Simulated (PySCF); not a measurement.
Species: trans-RuI2(CO)4, C4I2O4Ru (singlet state).
SMILES: `[O+]#[C-]->[Ru]([I])([I])(<-[C-]#[O+])(<-[C-]#[O+])<-[C-]#[O+]`

The closed-shell ground state was solved at several levels (PySCF, density fitting, gas phase). Isolated species at its PBE0-D3(BJ)/def2-SVP geometry, gas phase. Atoms past krypton carry effective core potentials; spin–orbit coupling is left out. The dipole stays under 0.02 D at every level.

```
                                             level  basis functions  total energy (Eh)  HOMO (eV)  LUMO (eV)  gap (eV)
   PBE0/pcSseg-1 (def2-TZVP on I, def2-TZVP on Ru)              276         -1143.3322      -7.02      -2.66      4.36
wB97X-D/pcSseg-1 (def2-TZVP on I, def2-TZVP on Ru)              276         -1143.8123      -8.76      -0.99      7.77
```

What might CAM-B3LYP/def2-SVPD (276 basis functions) give for the same quantities?

Total energy -1143.2593 Eh, HOMO -8.21 eV, LUMO -1.62 eV, gap 6.59 eV.

Over all these levels, which gives the widest orbital gap and which the narrowest?

wB97X-D/pcSseg-1 (def2-TZVP on I, def2-TZVP on Ru) (range-separated hybrid) has the widest, 7.77 eV, and PBE0/pcSseg-1 (def2-TZVP on I, def2-TZVP on Ru) (global hybrid, 25 % exact exchange) the narrowest, 4.36 eV. The two share the basis. From the narrowest to the widest the HOMO moves by -1.74 eV and the LUMO by +1.67 eV.

Note: wB97X-D ran without an empirical dispersion term, which enters the total energy and its gradient alone.

Timing: 3 timed runs behind this (inputs of 11 atoms) took 1.9 to 9.7 min of wall time each, on one thread of Arm Neoverse V1. Among them: TDDFT CAM-B3LYP/def2-SVPD, 9.7 min. The hosts were shared with other jobs, which can slow a run.
